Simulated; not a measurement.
The gradient vanishes at this geometry of diphosphane (point group D2h).

```xyz
6

P     -1.0728     0.0000     0.0000
P      1.0728     0.0001     0.0000
H     -1.7506     1.2154     0.0000
H     -1.7505    -1.2156     0.0000
H      1.7506    -1.2154     0.0000
H      1.7505     1.2157     0.0000
```
Charge 0, spin multiplicity 1.

Question: A frequency calculation with PBE-D3(BJ)/def2-TZVP, restricted follows. What does it show?

Answer: Saddle of order 3, 1162i, 976i, 846i cm⁻¹. Vibrational wavenumbers (cm⁻¹): 1162i, 976i, 846i, 424, 512, 657, 915, 994, 2540, 2543, 2596, 2605. The lowest imaginary mode moves mainly H4, H3, H6, H5. Stepping along it and relaxing lowers the energy by 73.8 kcal/mol: the bonds are kept (that point against this one: P–P 2.28 against 2.15 Å; sorted bond angles differing by up to 30°; H–P–P–H torsions 0/92° against 0/180°), and the point group is then C2v (first-order saddle, 275i cm⁻¹). Further pushes lead 4.14 kcal/mol lower still, to a minimum (same bonds; C2). The finite-difference Hessian keeps the D3 coordination weights fixed.
